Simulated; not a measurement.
C₃H₉NSi, SMILES `C=CCN[SiH3]`. The species carries charge 0 and has multiplicity 1.

Z-matrix (Å, degrees):
```
C
C 1 1.496
N 1 1.451 2 113.2
H 1 1.097 2 109.4 3 123.7
H 1 1.097 2 109.5 3 -120.3
C 2 1.325 1 124.3 3 -121.1
H 2 1.089 1 115.8 3 57.2
Si 3 1.717 1 123.8 2 -95.9
H 3 1.008 1 112.9 2 58.3
H 6 1.086 2 121.2 1 -1.1
H 6 1.084 2 121.9 1 179.2
H 8 1.495 3 115.4 1 65.3
H 8 1.486 3 107.4 1 -174.3
H 8 1.488 3 108.5 1 -54.2
```

Task: List the harmonic frequencies (cm⁻¹, unscaled) at PBE0-D4/def2-TZVP. (Estimate.)

Result: Computed: 52, 92, 106, 226, 334, 427, 452, 635, 698, 713, 812, 913, 931, 957, 963, 978, 988, 1035, 1145, 1155, 1250, 1313, 1353, 1428, 1450, 1481, 1722, 2167, 2215, 2232, 3021, 3059, 3145, 3155, 3237, 3618.

Task: Is this a minimum?

Result: Yes, all 36 modes are real.

Task: Give the ideal-gas thermochemistry at 298.15 K and 1 bar (rigid rotor, harmonic oscillator; point group C1, symmetry number 1).

Result: Zero-point energy 295.8 kJ/mol; H(298) − E = 317.8 kJ/mol; entropy 354.2 J/(mol·K), of which translation 164.6, rotation 111.4, vibration 78.2; G(298) − E = 212.2 kJ/mol. Modes under 100 cm⁻¹ are hindered rotations or soft bends, so the harmonic entropy is rough.

Task: And at 400, 500, 600, 800 and 1000 K?

Result: 
```tsv
T (K)	H − E (kJ/mol)	S (J/mol/K)	G − E (kJ/mol)
400	331.0	392.1	174.1
500	346.8	427.2	133.2
600	364.9	460.1	88.8
800	406.6	520.0	-9.4
1000	453.9	572.7	-118.7
```

Task: Rotational constants (cm⁻¹)?

Result: 0.4606, 0.0539, 0.05216.

Wall times of runs on this molecule (14 atoms): PBE0-D4/def2-TZVP relaxation, 67 s; PBE0-D4/def2-TZVP vibrational analysis, 4.2 min. They ran on 4 threads (processor not recorded). The program was a development build.
